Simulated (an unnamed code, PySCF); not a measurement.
CH$_{3}$BrSn (SMILES [CH3][Sn][Br]), singlet, at a GFN2-xTB geometry (such geometries of metal compounds can be far from the true shape) (all electrons, no relativity). Base run: CASSCF(4,3)/STO-3G (PySCF).

Input for PySCF:
```python
from pyscf import gto, scf, mcscf
import numpy

mol = gto.Mole()
mol.atom = '''
    Sn   -0.164603   -0.451649    0.819796
    Br    0.503764    1.180332   -0.988982
    C    -0.996948   -1.992402   -0.618309
    H    -0.214439   -2.355749   -1.290605
    H    -1.774562   -1.554841   -1.250559
    H    -1.430880   -2.864137   -0.124429
'''
mol.basis = 'sto-3g'
mol.charge = 0
mol.spin = 0
mol.verbose = 3
mol.build()

mf = scf.RHF(mol)
mf.kernel()
mc = mcscf.CASSCF(mf, 3, 4)
mc.fix_spin_(ss=0.0)
mc.kernel()
occ = numpy.linalg.eigvalsh(mc.fcisolver.make_rdm1(mc.ci, mc.ncas, mc.nelecas))[::-1]
ss = mc.fcisolver.spin_square(mc.ci, mc.ncas, mc.nelecas)[0]
print('natural occupations', occ.round(4), ' <S^2>', round(ss, 4))
```

Programs used: unnamed code, PySCF; a row that names a program was run with it.

The base run was repeated with changes; each row names its change, and settings that it needs were set with it.

| change | ΔE vs base (mEh) | natural occupations | <S^2> of the state |
|---|---|---|---|
| base | 0.000 | 2.00 1.94 0.06 | 0.00 |
| state_average = 2 states | 0.906 | - | - |
| orbitals = fixed (CASCI); correction = SC-NEVPT2 | … | … | 0.00 |
| correction = SC-NEVPT2 | -77.223 | 2.00 1.94 0.06 | 0.00 |
| code = unnamed | -4.189 | - | - |
| fix_spin_ = off | 0.000 | 2.00 1.94 0.06 | 0.00 |
| start = MP2 natural orbitals | -4.198 | 2.00 1.97 0.04 | 0.00 |
| solver = newton | 0.000 | 2.00 1.94 0.06 | 0.00 |
| code = unnamed; correction = SC-NEVPT2, all electrons | -77.182 | - | - |
| active space = 8 electrons, 6 orbitals | … | … | 0.00 |
| active space = 8 electrons, 8 orbitals | … | … | 0.00 |

Q: Fill in the missing entries.

A: 
- orbitals = fixed (CASCI); correction = SC-NEVPT2, ΔE vs base (mEh): -74.960
- orbitals = fixed (CASCI); correction = SC-NEVPT2, natural occupations: 2.00 1.96 0.04
- active space = 8 electrons, 6 orbitals, ΔE vs base (mEh): -14.240
- active space = 8 electrons, 6 orbitals, natural occupations: 2.00 1.99 1.98 1.94 0.06 0.03
- active space = 8 electrons, 8 orbitals, ΔE vs base (mEh): -48.035
- active space = 8 electrons, 8 orbitals, natural occupations: 1.99 1.98 1.97 1.93 0.05 0.04 0.02 0.02

Active orbitals are taken around the Fermi level unless the row says otherwise; CASSCF can end in different local minima, and two programs can end on different orbitals. State-averaged rows give the lowest state.

The unnamed code warned in this series: other orbitals give a lower active-space energy.
